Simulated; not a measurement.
Results of a calculation; reference values are marked as such.
Ionisation of At71+, [Ne] 3s2 3p2, to At72+, [Ne] 3s2 3p1, under several functionals. Dirac Kohn-Sham, spin-unpolarised, spherical densities, finite nucleus; open shells fill j = l - 1/2 first; a radial shooting solver on a logarithmic mesh with Libxc functionals.

\begin{tabular}{lrrrrrr}
functional & E(At71+) (hartree) & Exc (hartree) & IE (eV) & -e(HOMO) (eV) & <r> HOMO (bohr) & IE error (eV) \\ \hline
LDA (Slater exchange, VWN5 correlation) & -16543.5797 & -177.8503 & 9359.5 & 9278.6 & 0.1432 & +29.5 \\
AM05 & -16545.0482 & -179.3270 & 9358.1 & 9277.6 & 0.1432 & +28.1 \\
PW91 & -16556.7918 & -191.1499 & 9361.8 & 9281.1 & 0.1431 & +31.8 \\
HCTH/407 & -16555.4188 & -189.7864 & 9368.1 & 9288.4 & 0.1431 & +38.1 \\
Wu-Cohen GGA & -16554.0122 & -188.3536 & 9361.6 & 9280.8 & 0.1431 & +31.6 \\
LDA (Slater exchange, Perdew-Zunger correlation) & -16543.5839 & -177.8545 & 9359.5 & 9278.6 & 0.1432 & +29.5 \\
\end{tabular}

NIST Atomic Spectra Database: 9330 eV (theoretical). Closest: AM05. The Delta-SCF values span 10.02 eV, the total energies 13.21 hartree. The highest occupied level is 3p1/2. Spin polarisation and multiplet splitting are left out, so open shells lie too high by an amount that depends on their filling.

Beside tabulated values, note that spin-unpolarised runs miss the spin-polarisation part of the exchange energy of open shells.

Timing: 12 timed runs behind this needed 0.04 to 0.05 s of wall time each (median 0.05 s), on one thread (processor not recorded).
